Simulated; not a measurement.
The numbers below are computed, except where a source is named.
Exchange energies: the exact (Fock) value of the Kohn-Sham orbitals and density-functional approximations, in hartree. Species: Cm+ [Rn] 5f7 7s2; P [Ne] 3s2 3p3; Mc [Rn] 5f14 6d10 7s2 7p3; Be [He] 2s2. Level of theory: non-relativistic Kohn-Sham, LDA (Slater exchange, Perdew-Wang correlation), spin-polarised, spherical densities, point nucleus (a radial shooting solver on a logarithmic mesh with Libxc functionals). Every spin shell is full or empty, so the densities are truly spherical. Functionals are evaluated on that one density, not self-consistently.

| functional | Cm+ | P | Mc | Be |
|---|---|---|---|---|
| exact | -462.086 | -22.5568 | -620.346 | -2.63650 |
| LDA | -445.93 | -20.743 | -600.18 | -2.2903 |
| B88 | -462.37 | -22.563 | -620.43 | -2.6324 |
| PBEsol | -454.40 | -21.768 | -610.54 | -2.4951 |
| revPBE | -460.91 | -22.540 | -618.51 | -2.6449 |
| RPBE | -461.04 | -22.575 | -618.66 | -2.6546 |
| PW91 | -462.30 | -22.538 | -620.34 | -2.6202 |
| WC | -459.46 | -22.200 | -616.85 | -2.5556 |
| AM05 | -446.69 | -20.974 | -601.03 | -2.3647 |
| B86b | -462.05 | -22.587 | -619.95 | -2.6341 |
| G96 | -464.30 | -22.579 | -623.12 | -2.6318 |
| EV93 | -459.54 | -22.861 | -616.45 | -2.7650 |
| APBE | -463.09 | -22.705 | -621.22 | -2.6532 |
| TPSS | -459.92 | -22.617 | -617.03 | -2.6496 |
| revTPSS | -457.99 | -22.466 | -614.76 | -2.6446 |
| SCAN | -462.12 | -22.625 | -619.88 | -2.6318 |

Cost: 4 timed runs behind this took 0.13 to 0.53 s of wall time each, on one thread (processor not recorded).
